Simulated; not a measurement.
The numbers below are computed, except where a source is named.
Species: Ra II. Configuration: [Hg] 6p5.75 7s1 7p0.25 (fractional occupations, a model configuration). Level of theory: Dirac Kohn-Sham, PBE, spin-unpolarised, spherical densities, point nucleus; open shells fill j = l - 1/2 first (a radial shooting solver on a logarithmic mesh with Libxc functionals).

Normalised radial functions P(r) = r R(r) (large component), r in bohr:

```
   r/bohr * 5d5/2 (the largest magnitude, 1.1, reaches the edge; | marks zero)
 0.002955                             *
 0.004102                             *
 0.005694                             *
 0.007905                             *
  0.01097                             *
  0.01523                             |*
  0.02132                             |*
  0.02959                             | *
  0.04108                             |    *
  0.05702                             |      *
  0.07916                             |         *
   0.1099                             |         *
   0.1525                             |  *
   0.2135                    *        |
   0.2963              *              |
   0.4114                      *      |
   0.5711                             |            *
   0.7927                             |                          *
      1.1                             |                        *
    1.528                             |             *
    2.138                             |   *
    2.968                             |*
    4.119                             *
    5.719                             *
    7.939                             *
    11.02                             *
     15.3                             *
```

5d5/2: eigenvalue -73.513 eV, 2 radial nodes at r = 0.168, 0.467 bohr, <r> = 1.01 bohr, 90 % of the charge inside 1.48 bohr.

The calculation behind this took 0.2 s (wall time) on one thread (processor not recorded).
